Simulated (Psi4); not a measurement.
H4Cl2Ga2, singlet, at a GFN2-xTB geometry (such geometries of metal compounds can be far from the true shape); BHHLYP/STO-3G run with Psi4 1.11.

Input for Psi4:
```
memory 2 GB

molecule {
0 1
  Ga    1.62823657   -0.00036329   -0.00619101
  Ga   -1.62823657    0.00036329    0.00619101
  Cl    0.00032830    1.60113949   -0.00761274
  H     2.36593194    0.00596088    1.35574437
  H     2.35555095   -0.00701433   -1.37369677
  Cl   -0.00032830   -1.60113949    0.00761274
  H    -2.35555095    0.00701433    1.37369677
  H    -2.36593194   -0.00596088   -1.35574437
}

set basis sto-3g

energy('bhhlyp')
print_variables()
```

**Question.** Predict the main parts of the log of this Psi4 run.

**Answer.** 
```
   => Loading Basis Set <=

    Name: STO-3G
    Role: ORBITAL
    Keyword: BASIS

         ---------------------------------------------------------
                                   SCF
               by Justin Turney, Rob Parrish, Andy Simmonett
                          and Daniel G. A. Smith
                              RKS Reference
         ---------------------------------------------------------

  ==> Geometry <==

    Molecular point group: d2h
    Full point group: D2h

    Geometry (in Angstrom), charge = 0, multiplicity = 1:

       Center              X                  Y                   Z               Mass
    ------------   -----------------  -----------------  -----------------  -----------------
         GA           0.000000000000     0.000000000000     1.628248380460    68.925573500000
         GA           0.000000000000     0.000000000000    -1.628248380460    68.925573500000
         CL           0.000000000000    -1.601157621232     0.000000000000    34.968852682000
         H            1.364745860751     0.000000000000     2.360758568712     1.007825032230
         H           -1.364745860751    -0.000000000000     2.360758568712     1.007825032230
         CL          -0.000000000000     1.601157621232     0.000000000000    34.968852682000
         H            1.364745860751     0.000000000000    -2.360758568712     1.007825032230
         H           -1.364745860751    -0.000000000000    -2.360758568712     1.007825032230

  Running in d2h symmetry.

  Rotational constants: A =      0.09024  B =      0.04263  C =      0.02972 [cm^-1]
  Rotational constants: A =   2705.33750  B =   1277.99896  C =    890.94887 [MHz]
  Nuclear repulsion =  773.893596107482267

  Charge       = 0
  Multiplicity = 1
  Electrons    = 100
  Nalpha       = 50
  Nbeta        = 50

  ==> Algorithm <==

  SCF Algorithm Type is DF.
  DIIS enabled.
  MOM disabled.
  Fractional occupation disabled.
  Guess Type is SAD.
  Energy threshold   = 1.00e-06
  Density threshold  = 1.00e-06
  Integral threshold = 1.00e-12

  ==> Primary Basis <==

  Basis Set: STO-3G
    Blend: STO-3G
    Number of shells: 30
    Number of basis functions: 58
    Number of Cartesian functions: 60
    Spherical Harmonics?: true
    Max angular momentum: 2

  ==> DFT Potential <==

   => LibXC <=

    Version 7.1.2
    S. Lehtola, C. Steigemann, M. J. T. Oliveira, and M. A. L. Marques,  SoftwareX 7, 1–5 (2018) (10.1016/j.softx.2017.11.002)

   => Composite Functional: BHANDHLYP <=

    BHandHLYP Hyb-GGA Exchange-Correlation Functional

    A. D. Becke,  J. Chem. Phys. 98, 1372 (1993) (10.1063/1.464304)
    Defined through Gaussian implementation.

    Deriv               =              1
    GGA                 =           TRUE
    Meta                =          FALSE

    Exchange Hybrid     =           TRUE
    MP2 Hybrid          =          FALSE

   => Exchange Functionals <=

    0.5000         Becke 88

   => Exact (HF) Exchange <=

    0.5000               HF

   => Correlation Functionals <=

    1.0000   Lee, Yang & Parr

   => LibXC Density Thresholds  <==

    XC_HYB_GGA_XC_BHANDHLYP:  1.00E-15

   => Molecular Quadrature <=

    Radial Scheme          =       TREUTLER
    Pruning Scheme         =           NONE
    Nuclear Scheme         =       TREUTLER

    Blocking Scheme        =         OCTREE
    BS radius alpha        =              1
    Pruning alpha          =              1
    Radial Points          =             75
    Spherical Points       =            302
    Total Points           =         167550
    Total Blocks           =           1339
    Max Points             =            256
    Max Functions          =             51
    Weights Tolerance      =       1.00E-15

   => Loading Basis Set <=

    Name: (STO-3G AUX)
    Role: JKFIT
    Keyword: DF_BASIS_SCF

  ==> Integral Setup <==

  SCF_SUBTYPE=INCORE selected. In-core MEM_DF algorithm will be used.
  Using in-core AOs.

  ==> MemDFJK: Density-Fitted J/K Matrices <==

    J tasked:                   Yes
    K tasked:                   Yes
    wK tasked:                   No
    Algorithm:                 Core
    Schwarz Cutoff:           1E-12
    Mask sparsity (%):      16.8847
    Fitting Condition:        1E-10

   => Auxiliary Basis Set <=

  Basis Set: (STO-3G AUX)
    Blend: DEF2-UNIVERSAL-JKFIT
    Number of shells: 220
    Number of basis functions: 860
    Number of Cartesian functions: 1132
    Spherical Harmonics?: true
    Max angular momentum: 5

  Minimum eigenvalue in the overlap matrix is 2.7689002490E-01.
  Reciprocal condition number of the overlap matrix is 1.4312573533E-01.
    Using symmetric orthogonalization.

  ==> Pre-Iterations <==

  SCF Guess: Superposition of Atomic Densities via on-the-fly atomic UHF (no occupation information).

   -------------------------
    Irrep   Nso     Nmo
   -------------------------
     Ag        15      15
     B1g        3       3
     B2g        5       5
     B3g        6       6
     Au         1       1
     B1u       12      12
     B2u        9       9
     B3u        7       7
   -------------------------
    Total      58      58
   -------------------------

  ==> Iterations <==

                           Total Energy        Delta E     RMS |[F,P]|

   @DF-RKS iter SAD: -4712.90723247061032   -4.71291e+03   0.00000e+00
    Occupation by irrep:
             Ag   B1g   B2g   B3g    Au   B1u   B2u   B3u
    DOCC [    14,    2,    4,    5,    0,   11,    8,    6 ]
    NA   [    14,    2,    4,    5,    0,   11,    8,    6 ]
    NB   [    14,    2,    4,    5,    0,   11,    8,    6 ]

   @DF-RKS iter   1: -4716.43885876563672   -3.53163e+00   4.17577e-02 ADIIS/DIIS
    Occupation by irrep:
             Ag   B1g   B2g   B3g    Au   B1u   B2u   B3u
    DOCC [    13,    3,    4,    5,    1,   10,    8,    6 ]
    NA   [    13,    3,    4,    5,    1,   10,    8,    6 ]
    NB   [    13,    3,    4,    5,    1,   10,    8,    6 ]

   @DF-RKS iter   2: -4693.57583799690838    2.28630e+01   2.68059e-01 ADIIS
   @DF-RKS iter   3: -4717.18217222305339   -2.36063e+01   2.55658e-02 ADIIS/DIIS
   @DF-RKS iter   4: -4717.43583661092453   -2.53664e-01   4.53059e-03 ADIIS/DIIS
   @DF-RKS iter   5: -4717.44439527463055   -8.55866e-03   1.04968e-03 ADIIS/DIIS
   @DF-RKS iter   6: -4717.44506844259377   -6.73168e-04   4.71176e-04 ADIIS/DIIS
   @DF-RKS iter   7: -4717.44527334015856   -2.04898e-04   1.17343e-04 ADIIS/DIIS
   @DF-RKS iter   8: -4717.44530086562099   -2.75255e-05   4.64782e-05 DIIS
   @DF-RKS iter   9: -4717.44530248790034   -1.62228e-06   5.00813e-06 DIIS
   @DF-RKS iter  10: -4717.44530256882081   -8.09205e-08   1.70325e-06 DIIS
   @DF-RKS iter  11: -4717.44530257429142   -5.47061e-09   1.02692e-06 DIIS
   @DF-RKS iter  12: -4717.44530257524366   -9.52241e-10   1.52621e-07 DIIS
  Energy and wave function converged.

  ==> Post-Iterations <==

   Electrons on quadrature grid:
      Ntotal   =   99.9999785605 ; deviation = -2.144e-05

    Orbital Energies [Eh]
    ---------------------

    Doubly Occupied:

       1B1u -370.941610     1Ag  -370.941607     2Ag  -101.768146
       1B2u -101.768125     2B1u  -45.400914     3Ag   -45.400618
       1B3g  -40.974438     2B2u  -40.974434     3B1u  -40.973490
       4Ag   -40.973461     1B2g  -40.968882     1B3u  -40.968869
       5Ag    -9.753574     3B2u   -9.752669     4B1u   -7.400387
       2B3g   -7.400280     6Ag    -7.399111     4B2u   -7.398396
       2B3u   -7.392848     1B1g   -7.392582     5B1u   -5.340263
       7Ag    -5.340141     6B1u   -3.596480     3B3g   -3.595620
       5B2u   -3.595512     8Ag    -3.595378     2B2g   -3.585678
       3B3u   -3.585212     9Ag    -0.946287     6B2u   -0.914007
       7B1u   -0.542721    10Ag    -0.512858     4B3g   -0.449389
       4B3u   -0.429343    11Ag    -0.419579     7B2u   -0.390865
       2B1g   -0.382151     8B1u   -0.379299     3B2g   -0.361212
       5B3u   -0.332718    12Ag    -0.197175     9B1u   -0.196424
       1Au    -0.188329     3B1g   -0.187334     4B2g   -0.179416
       6B3u   -0.174232    13Ag    -0.171170    10B1u   -0.167233
       8B2u   -0.164169     5B3g   -0.161425

    Virtual:

       9B2u    0.122613    11B1u    0.155020    14Ag     0.157698
       6B3g    0.187034    15Ag     0.333209    12B1u    0.342636
       7B3u    0.430150     5B2g    0.452353

    Final Occupation by Irrep:
             Ag   B1g   B2g   B3g    Au   B1u   B2u   B3u
    DOCC [    13,    3,    4,    5,    1,   10,    8,    6 ]
    NA   [    13,    3,    4,    5,    1,   10,    8,    6 ]
    NB   [    13,    3,    4,    5,    1,   10,    8,    6 ]

  @DF-RKS Final Energy: -4717.44530257524366

   => Energetics <=

    Nuclear Repulsion Energy =            773.8935961074822671
    One-Electron Energy =               -8135.0732448023836696
    Two-Electron Energy =                2750.3833335599133534
    DFT Exchange-Correlation Energy =    -106.6489874402556097
    Empirical Dispersion Energy =           0.0000000000000000
    VV10 Nonlocal Energy =                  0.0000000000000000
    Total Energy =                      -4717.4453025752445683

Computation Completed

Properties will be evaluated at   0.000000,   0.000000,   0.000000 [a0]

Properties computed using the SCF density matrix

 Multipole Moments:

 ------------------------------------------------------------------------------------
     Multipole            Electronic (a.u.)      Nuclear  (a.u.)        Total (a.u.)
 ------------------------------------------------------------------------------------

 L = 1.  Multiply by 2.5417464519 to convert [e a0] to [Debye]
 Dipole X            :          0.0000000            0.0000000            0.0000000
 Dipole Y            :          0.0000000            0.0000000            0.0000000
 Dipole Z            :          0.0000000            0.0000000            0.0000000
 Magnitude           :                                                    0.0000000

 ------------------------------------------------------------------------------------

  Variable Map:
  ----------------------------------------------------------------------------
  "CURRENT ENERGY"              =>   -4717.445302575244
  "CURRENT REFERENCE ENERGY"    =>   -4717.445302575244
  "DD SOLVATION ENERGY"         =>       0.000000000000
  "DFT FUNCTIONAL TOTAL ENERGY" =>   -4717.445302575245
  "DFT TOTAL ENERGY"            =>   -4717.445302575245
  "DFT VV10 ENERGY"             =>       0.000000000000
  "DFT XC ENERGY"               =>    -106.648987440256
  "GRID ELECTRONS ALPHA"        =>      49.999989280263
  "GRID ELECTRONS BETA"         =>      49.999989280263
  "GRID ELECTRONS TOTAL"        =>      99.999978560526
  "NUCLEAR REPULSION ENERGY"    =>     773.893596107482
  "ONE-ELECTRON ENERGY"         =>   -8135.073244802384
  "PCM POLARIZATION ENERGY"     =>       0.000000000000
  "PE ENERGY"                   =>       0.000000000000
  "SCF ITERATION ENERGY"        =>   -4717.445302575244
  "SCF ITERATIONS"              =>      12.000000000000
  "SCF TOTAL ENERGY"            =>   -4717.445302575244
  "TWO-ELECTRON ENERGY"         =>    2750.383333559913
  "XC GRID RADIAL POINTS"       =>      75.000000000000
  "XC GRID SPHERICAL POINTS"    =>     302.000000000000
  "XC GRID TOTAL POINTS"        =>  167550.000000000000

  Array Variable Map:
  ----------------------------------------------------------------------------
  "CURRENT DIPOLE"              =>       0.000000000000 ... 0.000000000000 1 by 3
  "SCF DIPOLE"                  =>       0.000000000000 ... 0.000000000000 1 by 3
  "SCF TOTAL ENERGIES"          =>   -4712.907232470610 ... -4717.445302575244 1 by 13
```
